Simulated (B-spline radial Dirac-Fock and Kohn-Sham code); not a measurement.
## Fr⁷⁺: photoemission with 2540 eV photons

System: Fr⁷⁺, configuration [Xe] 4f14 5d10 6s2.

Level of theory: Dirac-Hartree-Slater photoionisation with all multipoles and Dirac-Fock thresholds; a radial B-spline solver. The asymmetry parameter β is from the dipole term alone. Kinetic energies are from the vacuum level.

The last column is dσ/dΩ = σ/(4π) · [1 + β P₂(cos θ)] at θ = 90° from the polarisation vector of linearly polarised light.

```csv
subshell,electrons,binding (eV),kinetic (eV),σ (kb),β,dσ/dΩ (kb/sr)
4s,2,1249.9,1290.1,14.2,1.78,0.122
4p1/2,2,1102.4,1437.6,16.8,1.53,0.314
4p3/2,4,934.3,1605.7,45.0,1.50,0.899
4d3/2,4,696.5,1843.5,56.2,1.25,1.68
4d5/2,6,665.2,1874.8,79.7,1.32,2.15
4f5/2,6,351.8,2188.2,39.7,1.07,1.47
4f7/2,8,344.4,2195.6,49.8,1.06,1.87
5s,2,328.4,2211.6,3.88,1.82,0.0283
5p1/2,2,271.9,2268.1,4.21,1.67,0.0544
5p3/2,4,236.0,2304.0,10.1,1.62,0.152
5d3/2,4,151.2,2388.8,9.32,1.37,0.235
5d5/2,6,146.1,2393.9,13.0,1.40,0.310
6s,2,105.7,2434.3,0.902,1.82,0.00634
```

Branching ratios of the spin-orbit partners (statistical value in brackets): 4p 2.68 (2.00), 4d 1.42 (1.50), 4f 1.26 (1.33), 5p 2.41 (2.00), 5d 1.40 (1.50).

Run: 5.7 s of CPU time on 1 thread of Neoverse-V1 (shared host), peak memory 0.40 GiB.

Values without a named source are computed, but for edge energies of neutral atoms, which are taken from tables.
